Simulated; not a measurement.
The cluster BC₄. Total charge 0; doublet. Geometry r2SCAN-D4/def2-SVP; atoms count from 1.

```xyz
5

B    -0.9600    2.2762   -0.9632
C     0.9424   -2.2345    0.9458
C    -0.4604    1.0917   -0.4621
C     0.4747   -1.1255    0.4763
C     0.0033   -0.0079    0.0032
```

The charge 0 doublet is spin-contaminated (final ⟨S²⟩ up to 0.86, 0.75 for a pure state). The structure comes from a short search, and lower isomers may exist.

Q: Estimate the Mulliken populations from the PBE0/def2-TZVP orbitals of the program.

A: 
```json
{"atom": "B1", "charge (e)": "0.05", "spin (α − β)": "1.32"}
{"atom": "C2", "charge (e)": "-0.31", "spin (α − β)": "-0.23"}
{"atom": "C3", "charge (e)": "-0.05", "spin (α − β)": "0.01"}
{"atom": "C4", "charge (e)": "0.18", "spin (α − β)": "-0.02"}
{"atom": "C5", "charge (e)": "0.13", "spin (α − β)": "-0.08"}
```
Mulliken values and Mayer orders depend strongly on the basis.

Q: Where does the spin sit?

A: Summed by element: B 1.32, C -0.32, of 1 unpaired in all. Largest on single atoms: B1 1.32, C2 -0.23, C5 -0.08.

Q: And the Mayer bond orders between bonded heavy atoms (over 0.3)?

A: B1–C3 1.87 (1.38 Å); C2–C4 1.28 (1.29 Å); C3–C5 1.95 (1.28 Å); C4–C5 1.99 (1.30 Å).
